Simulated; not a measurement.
`C#[C][SnH2][C]#C` + `[OH][AlH][OH]` → `C#[C][SnH3]` + `C#[C][Al]([OH])[OH]`  (redistribution)

Gas-phase electronic energies from the program, PBE0-D4/def2-TZVP geometries. CCSD(T)/CBS is the MP2 limit (def2-TZVPP, def2-QZVPP) plus CCSD(T) − MP2 in def2-TZVPP, frozen cores. This one scheme is used for every species. DFT in def2-TZVPP. Elements past krypton have def2 core potentials. For Sn outer-core shells are correlated without core-valence functions, which leaves a few kJ/mol of doubt a bond. Each species was taken in one conformer, which may not be the lowest.

```
              species  BLYP-D4 energy (Eh)
   `C#[C][SnH2][C]#C`           -368.93295
      `[OH][AlH][OH]`           -394.85842
        `C#[C][SnH3]`           -292.76861
`C#[C][Al]([OH])[OH]`           -471.04189
```

Question: Work out ΔE.

Answer: ΔE = (-292.76861) + (-471.04189) − (-368.93295) − (-394.85842) = -0.01913 Eh = -50.2 kJ/mol. CCSD(T)/CBS gives -43.7 kJ/mol.

Largest T1 diagnostic among the species: 0.014.

Leaving LDA and LC-ωPBE aside and taking each functional with its dispersion term where it has one, the values, not all of them listed here, spread over 8.1 kJ/mol, from r2SCAN-D4 to ωB97X-V. At CCSD(T), def2-SVP lies −7.1 kJ/mol from the extrapolated value and def2-TZVPP −1.7 kJ/mol. In def2-TZVPP, CCSD(T) changes the Hartree–Fock value by +5.6 kJ/mol (the triples alone add +1.2 kJ/mol) and MP2 changes it by +9.1 kJ/mol.

Wall times of runs on species here (6 to 9 atoms): BLYP-D4/def2-TZVPP single point (4 runs), 0.4 to 2.5 s each; CCSD(T)/def2-SVP single point (4 runs), 0.3 to 5.5 s each; MP2/def2-QZVPP single point (2 runs), 15 to 20 s each; PBE0-D4/def2-TZVP vibrational analysis (4 runs), 11 s to 2.2 min each. They ran on 2 to 4 threads of various Arm Neoverse and Intel Xeon processors (where recorded). Some hosts were shared with other jobs. The program was a development build.
